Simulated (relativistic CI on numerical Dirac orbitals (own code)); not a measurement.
## Db21+: q coefficients and field-shift factors

Method of calculation: Dirac-Coulomb-Breit CI, KLI orbitals optimised for each configuration, derivatives by finite differences, unscaled Slater integrals, QED left out (own radial code, finite nucleus).

Configuration list (outside the closed core [Xe] 4f14 5d10): 5f4.6s2, 5f6, 5f5.6s, 5f3.6s2.7s, 5f2.6s2.7s2. The list is cut by size and lacks configurations that can hold low levels.

With x = (α/α₀)² − 1 an excitation energy changes as ω = ω₀ + qx; K = 2q/ω₀ is the relative enhancement. Terms are leading LS components, so labels can repeat. The field-shift factor is F = δν/δ⟨r²⟩ for the transition from the lowest level.

Lowest level 5f4.6s2 5I_4.

| Level | ω₀ (cm⁻¹) | q (cm⁻¹) | K | F (GHz/fm²) |
| --- | --- | --- | --- | --- |
| 5f4.6s2 3F_2 | 21775.4 | -4475 | -0.411 | -0.614 |
| 5f4.6s2 5I_5 | 24910.1 | 26910 | 2.16 | 16.8 |
| 5f4.6s2 5I_6 | 39352.5 | 32570 | 1.66 | 21.6 |
| 5f4.6s2 3G_4 | 39997.0 | 20380 | 1.02 | 14.8 |
| 5f4.6s2 5F_1 | 41475.0 | 24230 | 1.17 | 17.1 |
| 5f4.6s2 3K_7 | 45829.2 | 28650 | 1.25 | 20.5 |
| 5f4.6s2 5F_3 | 47552.5 | 24560 | 1.03 | 17.3 |
| 5f4.6s2 5G_2 | 48828.0 | 23850 | 0.977 | 17.3 |
| 5f4.6s2 3K_8 | 49961.0 | 25720 | 1.03 | 19.4 |
| 5f4.6s2 5G_3 | 50990.1 | 24270 | 0.952 | 17.1 |
| 5f4.6s2 5S_2 | 53696.9 | 27910 | 1.04 | 19.3 |
| 5f4.6s2 3P_0 | 59284.3 | 1537 | 0.0519 | -7.91 |
| 5f4.6s2 3G_5 | 61115.1 | 29200 | 0.956 | 21.3 |
| 5f4.6s2 3K_6 | 64799.0 | 47500 | 1.47 | 31.9 |
| 5f4.6s2 5F_4 | 68606.3 | 38190 | 1.11 | 25.4 |
| 5f4.6s2 5I_7 | 70606.4 | 53450 | 1.51 | 34.9 |
| 5f4.6s2 5I_8 | 75689.1 | 54390 | 1.44 | 35.9 |
| 5f4.6s2 5G_4 | 79170.8 | 49980 | 1.26 | 32.6 |
| 5f4.6s2 5D_1 | 80160.6 | 28020 | 0.699 | 13.4 |
| 5f4.6s2 5F_2 | 80912.8 | 50860 | 1.26 | 33.9 |
| 5f4.6s2 3G_3 | 82039.8 | 51810 | 1.26 | 34.8 |
| 5f4.6s2 3F_4 | 82392.7 | 31010 | 0.753 | 22.7 |
| 5f4.6s2 5G_5 | 83320.8 | 45840 | 1.1 | 30.3 |

At this charge energies of transitions that change n are usually good to better than 1 %, and those within a shell (Δn = 0) to a few per cent. Terms inside the open d or f shell come out 10 to 20 % too wide with unscaled integrals.
